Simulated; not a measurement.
`[BH2][Al]([CH3])[NH2]` + `CC` → `[BH2][Al]([CH3])[CH2]C` + NH₃  (formal exchange of groups at the Al–N bond)

Gas-phase electronic energies from the program, PBE0-D4/def2-TZVP geometries. CCSD(T)/CBS is the MP2 limit (def2-TZVPP, def2-QZVPP) plus CCSD(T) − MP2 in def2-TZVPP, frozen cores. This one scheme is used for every species. Functionals use def2-TZVPP. B3LYP here is the variant with VWN-RPA as its local correlation; programs differ in this. One conformer a species, not always the lowest.

CCSD(T)/CBS gives +1.17 eV.

Another level gave +1.19 eV. Which?
A. r2SCAN/def2-TZVPP
B. PBE0/def2-TZVPP
C. B3LYP/def2-TZVPP
D. HF/def2-TZVPP

A. r2SCAN 1.19, PBE0 1.14, HF/def2-TZVPP 1.31, B3LYP 1.23 eV.

Largest T1 diagnostic among the species: 0.010.

In def2-TZVPP, CCSD(T) changes the Hartree–Fock value by −0.13 eV (the triples alone add −0.02 eV) and MP2 changes it by −0.12 eV. The D4 term adds −0.04 eV with B3LYP and −0.03 eV with PBE0; it sums over pairs of atoms, weighted by their polarisabilities, and B3LYP, whose exchange is more repulsive, gets the larger term.

CCSD(T)/CBS has its own doubt, a few kJ/mol and more with outer-core shells, so smaller differences from it don't rank the levels.

Wall-clock times of runs on species here (4 to 15 atoms): PBE0-D4/def2-TZVPP single point (4 runs), 0.46 to 3.7 s each on 2 to 4 threads; CCSD(T)/def2-QZVPP single point (2 runs), 10 s to 4.8 min each on 2 threads. They ran on various AMD EPYC, Arm Neoverse and Intel Xeon processors (where recorded). Some hosts were shared, so the times are rough. The program was a development build.
